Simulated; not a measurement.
Trial structure: C2HS (charge +1), drawn as [CH+]=C=S.

```xyz
4

C      0.4962    -0.0795     0.0008
C     -0.7692     0.1233    -0.0013
S      2.0872    -0.3345     0.0035
H     -1.8142     0.2908    -0.0031
```
Charge +1, spin multiplicity 1.

Question: Does this structure survive relaxation with PBE/def2-TZVP, restricted as run, and what comes out?

Answer: After 5 energy evaluations the energy has fallen by 1.24 kcal/mol and the intended bonds are there. The end point (C∞v): a stationary point that kept the linear symmetry of the start, with one small imaginary bending mode at 43i cm⁻¹, so the Hessian does not confirm it as a minimum.

Final geometry:
Bonds (Å): C1–C2 1.266, C1–S3 1.574, C2–H4 1.084; angles (°): C2–C1–S3 180.0, C1–C2–H4 180.0.

This linear structure has bending modes that are not degenerate, as happens for one component of a Π or Δ state; one real determinant describes such a state only in part, and the triplet of the same configuration is expected lower. The multiplicity was held at 1; other spin states were not compared, and one may lie lower. Bonds are judged by distance (1.2 times the sum of covalent radii, 1.32 for bridging hydrogen, 1.5 where pieces are held stiffly; atoms across a flat four-ring of two O, N, S or halogen bridges, and doubly bridged s-block atoms, are not joined).

The first relaxation and Hessian took very roughly 3 core-minutes.
